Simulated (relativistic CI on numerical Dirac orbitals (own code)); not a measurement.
Md³⁴⁺: sensitivity of the levels to the model

Base calculation: Dirac-Coulomb-Breit CI, KLI orbitals optimised for each configuration, a model potential for QED, unscaled Slater integrals.

Configuration list (outside the closed core [Kr] 4d10): 4f14.5s2.5p5, 4f14.5s.5p6, 4f14.5s2.5p4.5d, 4f14.5s.5p5.5d, 4f14.5s2.5p4.5f, 4f14.5s2.5p4.5g, 4f14.5s.5p5.5f, 4f13.5s2.5p6, 4f14.5p6.5d, 4f14.5s2.5p4.6s, 4f14.5s.5p4.5d2, 4f14.5s2.5p3.5d.5f, 4f14.5s.5p5.5g, 4f14.5s2.5p4.6p, 4f14.5p6.5f, 4f14.5p6.6s, 4f13.5s2.5p5.5d, 4f14.5s.5p4.5d.6s, 4f14.5s2.5p3.5f.6s, 4f14.5s.5p5.6s, 4f14.5s2.5p4.6d, 4f14.5p6.5g, 4f14.5s.5p4.5d.5g, 4f14.5s.5p5.6p, 4f14.5s2.5p3.5d2, 4f14.5s2.5p2.5d3, 4f14.5s.5p3.5d3, 4f14.5s2.5p2.5d2.5f, 4f14.5s2.5p2.5d2.5g, 4f14.5s.5p3.5d2.5f, 4f14.5s2.5p3.6s2, 4f14.5s2.5p2.5d.6s2, 4f14.5s.5p3.5d.6s2, 4f14.5s2.5p2.5f.6s2, 4f14.5s2.5p2.5g.6s2, 4f14.5s.5p3.5f.6s2. Double excitations out of closed p, d and f shells are left out; levels of such configurations are missing from the list, as are those of other unlisted configurations, and high levels can miss mixing partners. These lack a partner that the ground configuration has and come out too high: 4f14.5s2.5p4.6s, 4f14.5s.5p5.5g, 4f14.5s2.5p4.6p, 4f13.5s2.5p5.5d, 4f14.5s.5p5.6s.

Variants: (1) Breit term removed. Shifts of the energy above 4f14.5s2.5p5 2P°_3/2, in cm⁻¹, for the lowest level and the first level of each name with at least 55 % of one term (blank where a level changes its place among those of its configuration and J or its character, or is not in the variant):

| Level | Base | Δ(1) |
| --- | --- | --- |
| 4f14.5s2.5p5 2P°_3/2 | 0 | 0 |
| 4f14.5s2.5p5 2P°_1/2 | 1025946 | +10223 |
| 4f14.5s2.5p4.5d 2D_3/2 | 1103843 | +2343 |
| 4f14.5s2.5p4.5d 4F_9/2 | 1213971 | +5467 |
| 4f14.5s2.5p4.5d 2P_1/2 | 1235478 | +5228 |
| 4f14.5s.5p6 2S_1/2 | 1769118 | +3936 |
| 4f14.5s2.5p4.5d 4D_1/2 | 2019325 | +12849 |
| 4f14.5s2.5p4.5d 2G_7/2 | 2077682 | +13213 |
| 4f14.5s2.5p4.5d 2G_9/2 | 2252869 | +16126 |

At this charge energies of transitions that change n are usually good to better than 1 %, and those within a shell (Δn = 0) to a few per cent.

Ionisation energy from the two ground configurations alone: base 1199.99 eV; Breit term removed 1201.22 eV. The NIST ASD value (theoretical) is 1210 eV.

LS names give the leading component of a level, which can be under half, so a name can repeat, a term be missing and a line seem to break the LS rules.

Time and hardware: of two timed runs behind this, the shorter needed 12 s of wall time and the longer 13 s, on one thread of AMD EPYC 9R45 (Zen 5). The hosts were shared with other jobs.
